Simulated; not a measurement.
Reaction (ligand exchange at a B–C bond): `CBC1=CB1` + `N[SiH3]` → `CBN[SiH3]` + `B1C=C1`

Gas-phase electronic energies from the program, PBE0-D4/def2-TZVP geometries. CBS: MP2 limit from def2 TZ/QZ plus the TZ coupled-cluster correction, frozen cores. This one scheme is used for every species. One conformer a species, not always the lowest.

```csv
species,CCSD(T)/CBS(def2) energy (Eh)
`CBC1=CB1`,-167.30439
`N[SiH3]`,-346.80422
`CBN[SiH3]`,-411.50704
`B1C=C1`,-102.63332
```

Q: Work out ΔE.

A: ΔE = (-411.50704) + (-102.63332) − (-167.30439) − (-346.80422) = -0.03175 Eh = -83.4 kJ/mol.

Largest T1 diagnostic among the species: 0.012.

The D4 term adds −3.4 kJ/mol with B3LYP and −1.7 kJ/mol with PBE0; it sums over pairs of atoms, weighted by their polarisabilities, and B3LYP, whose exchange is more repulsive, gets the larger term. From PBE to PBE0 (25 % exact exchange), in def2-TZVPP and without D4, ΔE moves by −5.0 kJ/mol.

B3LYP here is the variant with VWN-RPA as its local correlation; programs differ in this.

Wall-clock times of runs on species here (6 to 12 atoms): PBE0-D4/def2-TZVPP single point (4 runs), 0.6 to 3.5 s each; CCSD(T)/def2-TZVPP single point (4 runs), 2.7 s to 7.4 min each. They ran on 2 to 4 threads of AMD EPYC 7B13 or Arm Neoverse V2. The hosts were shared with other jobs. The program was a development build.
